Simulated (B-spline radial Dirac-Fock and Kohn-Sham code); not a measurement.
Level of theory: Dirac-Fock energy differences between relaxed states, corrected for Breit and QED terms; a radial B-spline solver. No correlation.

**Question.** Identify the element and charge state from the binding energies below (tabulated ground configuration; the least bound level is included).

```csv
level,binding energy (eV)
2p1/2,7385.0
2p3/2,6870.7
3s,2216.0
3p1/2,2042.9
4p1/2,812.1
4p3/2,784.0
4d,672.5
```

**Answer.** Nd²²⁺: Z = 60 with 38 electrons, [Kr] 4d2.

**Question.** An atom or ion in its tabulated ground configuration has these computed binding energies (the last is its least bound level). Which is it?

```
level  binding energy (eV)
    K             112765.5
   L2              22797.9
   M1               8144.3
   M4               6460.1
   M5               6293.1
   N1               3877.4
 N2,3               3538.5
```

**Answer.** Th⁵⁵⁺: Z = 90 with 35 electrons, [Ar] 3d10 4s2 4p5. The hydrogen-like estimate √(E/Ry) = 91.0 for the K level lies 1.0 above Z (screening lowers it, relativity raises it); the outermost level, at 3538.5 eV, fixes the charge.

**Question.** An atom or ion in its tabulated ground configuration has these computed binding energies (the last is its least bound level). Which is it?

| level | binding energy (eV) |
| --- | --- |
| K | 99386.6 |
| L1 | 21053.8 |
| L2 | 20365.4 |
| L3 | 17776.8 |
| M1 | 7635.1 |
| M3 | 6711.4 |
| M4,5 | 6183.3 |

**Answer.** At⁵⁸⁺: Z = 85 with 27 electrons, [Ar] 3d9. The hydrogen-like estimate √(E/Ry) = 85.5 for the K level lies 0.5 above Z (screening lowers it, relativity raises it); the outermost level, at 6183.3 eV, fixes the charge.
